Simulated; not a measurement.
Born–Oppenheimer molecular dynamics of BH₄NSSi (8 atoms, charge 0, multiplicity 1). It goes on from the last frame of an earlier run, with new velocities.

Method: RKS revPBE/cc-pVDZ.

```json
{
 "ensemble": "NVE (velocity Verlet)",
 "time step": "0.5 fs",
 "steps asked": "150",
 "starting velocities drawn for": "100 K",
 "masses": "H 2.014 u",
 "seed": "234237"
}
```

Frames 2.5 fs apart, positions in Å, forces in eV/Å.

Velocities at 40.0 fs (Å/ps):

```
B -2.28 -0.29 -1.37
Si -1.14 -1.87 0.12
N 0.96 3.65 0.40
S 0.84 1.84 0.09
H 9.24 7.26 0.35
H -2.49 -4.91 3.06
H 1.37 -14.70 -8.42
H 0.01 -14.75 6.51
```

```xyz
8
Properties=species:S:1:pos:R:3:forces:R:3 time_fs=40.0 energy_less_start_eV=-0.027 T=134
B -0.973 1.569 -0.095 -0.17 -0.06 -0.06
Si 0.159 -0.110 0.012 -0.14 -0.16 -0.04
N 1.671 0.026 0.666 0.92 -0.79 0.24
S -0.864 -1.923 -0.685 0.34 -0.12 0.13
H -2.077 1.648 -0.642 0.46 -0.13 0.18
H -0.492 2.534 0.466 -0.04 0.01 -0.07
H 2.328 -0.816 0.770 -1.04 1.02 -0.25
H 0.178 -2.756 -0.313 -0.32 0.23 -0.13
8
Properties=species:S:1:pos:R:3:forces:R:3 time_fs=42.5 energy_less_start_eV=-0.013 T=117
B -0.979 1.569 -0.098 0.41 -0.20 0.21
Si 0.156 -0.115 0.013 0.03 0.02 0.06
N 1.676 0.033 0.667 0.82 -1.03 0.12
S -0.862 -1.918 -0.685 0.55 -0.48 0.20
H -2.049 1.664 -0.640 -0.15 -0.11 -0.13
H -0.499 2.522 0.473 0.02 0.08 -0.02
H 2.315 -0.835 0.745 -1.08 1.21 -0.21
H 0.171 -2.788 -0.299 -0.59 0.51 -0.24
8
Properties=species:S:1:pos:R:3:forces:R:3 time_fs=45.0 energy_less_start_eV=-0.042 T=153
B -0.982 1.566 -0.100 0.88 -0.31 0.44
Si 0.153 -0.119 0.013 0.32 0.27 0.22
N 1.683 0.036 0.669 -0.36 -0.06 -0.16
S -0.858 -1.915 -0.684 0.39 -0.53 0.13
H -2.026 1.677 -0.642 -0.65 -0.09 -0.40
H -0.505 2.513 0.479 0.07 0.12 0.03
H 2.271 -0.821 0.715 -0.15 0.11 -0.05
H 0.148 -2.805 -0.292 -0.49 0.49 -0.21
8
Properties=species:S:1:pos:R:3:forces:R:3 time_fs=47.5 energy_less_start_eV=-0.017 T=122
B -0.981 1.563 -0.100 0.74 -0.29 0.37
Si 0.151 -0.123 0.014 0.53 0.47 0.35
N 1.689 0.039 0.671 -1.62 1.33 -0.34
S -0.854 -1.912 -0.683 -0.08 -0.26 -0.06
H -2.021 1.687 -0.655 -0.56 -0.10 -0.36
H -0.509 2.507 0.486 0.08 0.12 0.04
H 2.224 -0.805 0.682 0.97 -1.42 0.05
H 0.111 -2.809 -0.291 -0.06 0.16 -0.04
8
Properties=species:S:1:pos:R:3:forces:R:3 time_fs=50.0 energy_less_start_eV=-0.029 T=137
B -0.976 1.557 -0.098 0.13 -0.13 0.06
Si 0.150 -0.127 0.016 0.49 0.55 0.36
N 1.689 0.047 0.670 -1.23 0.74 -0.32
S -0.850 -1.910 -0.683 -0.65 0.16 -0.31
H -2.032 1.694 -0.678 0.01 -0.17 -0.05
H -0.511 2.504 0.494 0.07 0.06 0.03
H 2.201 -0.826 0.651 0.71 -0.91 0.06
H 0.073 -2.808 -0.291 0.47 -0.31 0.18
8
Properties=species:S:1:pos:R:3:forces:R:3 time_fs=52.5 energy_less_start_eV=-0.009 T=112
B -0.970 1.551 -0.096 -0.40 0.09 -0.21
Si 0.149 -0.129 0.018 0.28 0.53 0.28
N 1.684 0.058 0.669 0.01 -0.97 -0.28
S -0.847 -1.908 -0.682 -0.90 0.34 -0.44
H -2.042 1.696 -0.703 0.53 -0.23 0.25
H -0.510 2.504 0.503 0.01 -0.03 -0.03
H 2.199 -0.872 0.623 -0.22 0.79 0.14
H 0.047 -2.816 -0.286 0.69 -0.50 0.28
8
Properties=species:S:1:pos:R:3:forces:R:3 time_fs=55.0 energy_less_start_eV=0.029 T=63
B -0.966 1.546 -0.095 -0.54 0.23 -0.27
Si 0.150 -0.130 0.021 0.06 0.49 0.19
N 1.678 0.065 0.666 0.65 -1.71 -0.25
S -0.846 -1.905 -0.683 -0.63 0.02 -0.33
H -2.038 1.691 -0.721 0.67 -0.23 0.35
H -0.510 2.502 0.512 -0.04 -0.12 -0.08
H 2.191 -0.896 0.598 -0.56 1.51 0.23
H 0.042 -2.837 -0.273 0.40 -0.19 0.16
8
Properties=species:S:1:pos:R:3:forces:R:3 time_fs=57.5 energy_less_start_eV=-0.007 T=108
B -0.965 1.542 -0.095 -0.28 0.24 -0.13
Si 0.151 -0.129 0.025 -0.11 0.49 0.14
N 1.675 0.065 0.663 0.45 -1.15 -0.19
S -0.846 -1.902 -0.684 -0.17 -0.50 -0.11
H -2.014 1.680 -0.729 0.39 -0.16 0.21
H -0.511 2.497 0.517 -0.07 -0.15 -0.10
H 2.169 -0.879 0.580 -0.14 0.91 0.23
H 0.047 -2.863 -0.255 -0.07 0.32 -0.06
8
Properties=species:S:1:pos:R:3:forces:R:3 time_fs=60.0 energy_less_start_eV=0.003 T=96
B -0.966 1.538 -0.095 0.24 0.10 0.14
Si 0.151 -0.128 0.028 -0.22 0.50 0.11
N 1.674 0.060 0.658 -0.40 0.49 -0.03
S -0.846 -1.900 -0.685 0.14 -0.82 0.05
H -1.980 1.663 -0.731 -0.19 -0.06 -0.12
H -0.513 2.487 0.520 -0.06 -0.08 -0.06
H 2.144 -0.837 0.568 0.86 -0.78 0.12
H 0.051 -2.881 -0.239 -0.37 0.64 -0.22
8
Properties=species:S:1:pos:R:3:forces:R:3 time_fs=62.5 energy_less_start_eV=0.038 T=52
B -0.965 1.536 -0.096 0.63 -0.09 0.34
Si 0.151 -0.126 0.032 -0.36 0.41 0.04
N 1.671 0.058 0.653 -0.68 1.27 0.11
S -0.847 -1.899 -0.687 0.14 -0.79 0.06
H -1.951 1.645 -0.736 -0.66 0.03 -0.41
H -0.517 2.476 0.522 -0.02 0.07 0.03
H 2.143 -0.816 0.560 1.30 -1.55 0.05
H 0.045 -2.879 -0.230 -0.35 0.63 -0.22
8
Properties=species:S:1:pos:R:3:forces:R:3 time_fs=65.0 energy_less_start_eV=-0.021 T=126
B -0.961 1.533 -0.094 0.46 -0.17 0.19
Si 0.150 -0.123 0.036 -0.53 0.18 -0.08
N 1.666 0.059 0.649 0.46 -0.14 0.10
S -0.846 -1.900 -0.688 -0.16 -0.40 -0.08
H -1.941 1.628 -0.753 -0.58 0.05 -0.35
H -0.522 2.466 0.524 0.02 0.23 0.11
H 2.178 -0.836 0.555 0.37 -0.04 0.16
H 0.029 -2.860 -0.226 -0.04 0.29 -0.06
8
Properties=species:S:1:pos:R:3:forces:R:3 time_fs=67.5 energy_less_start_eV=-0.003 T=104
B -0.955 1.529 -0.091 -0.11 -0.07 -0.18
Si 0.148 -0.119 0.040 -0.58 -0.12 -0.17
N 1.663 0.061 0.645 1.50 -1.32 0.10
S -0.847 -1.902 -0.689 -0.60 0.16 -0.30
H -1.947 1.612 -0.779 -0.07 0.04 0.01
H -0.526 2.464 0.530 0.00 0.27 0.12
H 2.223 -0.858 0.554 -0.56 1.26 0.24
H 0.012 -2.833 -0.224 0.42 -0.22 0.18
```

Of the whole run (75 fs, mean temperature of the second half 114 K): The conserved energy stayed within 0.072 meV per atom of its start (net change 0.0015 meV per atom), so the integration is sound. A run of 0.075 ps of so small a system gives no equilibrium averages.

Run time: 4.2 min on 1 thread of Arm Neoverse V1, with other jobs on the host, peak memory 0.14 GiB.
